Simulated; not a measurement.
Loss of H2O: Al(CH3)2(OH)(OH2) → Al(CH3)2(OH) + H2O

Species: Al(CH3)2(OH)(OH2), singlet; Al(CH3)2(OH), singlet; H2O (water) `O`, singlet. 

Shapes, held fixed at every level: PBE0-D4/def2-TZVP. Flexible molecules stand in one conformer, not always the lowest. Programs: an electronic-structure code. Electronic energies: no zero-point or thermal term.

Estimate ΔE of this reaction.

The highest level, CCSD(T)/CBS estimate, gives ΔE = +79.0 kJ/mol; the levels span +78.5 to +104.2. The column of differences is taken from that level and isn't an error. No measured value is set beside it here. The CBS estimate extrapolates MP2 from def2-TZVPP and def2-QZVPP and adds CCSD(T) − MP2 in the triple-zeta set, cores frozen.

```
                level                   kind  ΔE (kJ/mol)  less CCSD(T)/CBS estimate
 r2SCAN-D4/def2-TZVPP               meta-GGA        +86.7                       +7.7
  BHLYP-D4/def2-TZVPP          global hybrid        +83.1                       +4.1
   PBE0-D4/def2-TZVPP          global hybrid        +82.5                       +3.5
r2SCAN0-D4/def2-TZVPP          global hybrid        +88.2                       +9.2
         MP2/def2-SVP    perturbation theory       +104.2                      +25.2
        CCSD/def2-SVP  coupled cluster or CI        +99.7                      +20.7
      CCSD/def2-TZVPP  coupled cluster or CI        +78.5                       -0.5
 CCSD(T)/CBS estimate  coupled cluster or CI        +79.0                        0.0
```

Cost: 20 of the runs behind this (inputs of 3 to 14 atoms) took 0.15 s to 4.3 min of wall time each (median 4.8 s), on 2 to 4 threads of Arm Neoverse V2 (where recorded). Among them: PBE0-D4/def2-TZVPP single point (3 runs), 0.2 to 6.5 s each; CCSD(T)/def2-TZVPP single point (3 runs), 0.3 s to 4.3 min each. This isn't a like-for-like benchmark. Some hosts were shared, so the times are rough. The program was a development build.
